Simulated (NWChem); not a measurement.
```
                     SMILES    formula  geometry optimised at
-  ------------------------  ---------  ---------------------
A  [CH3][Sn]([F])([Cl])[Cl]  CH3Cl2FSn          PBE0/def2-SVP
B       [Cl][SnH]([Cl])[Cl]     SnHCl3          PBE0/def2-SVP
C                   S[Se]Br     HSeSBr          PBE0/def2-SVP
D                B([AsH2])F     BAsH3F          PBE0/def2-SVP
```

Problem. Rank by dipole moment, lowest first, as NWChem gives it at LC-BLYP (range parameter 0.33 per bohr)/def2-SVP; def2 core potentials past Kr. Flexible species stand in one conformer each, which need not be the lowest.

Solution. D (0.64 D), C (1.68 D), B (2.16 D), A (3.76 D)
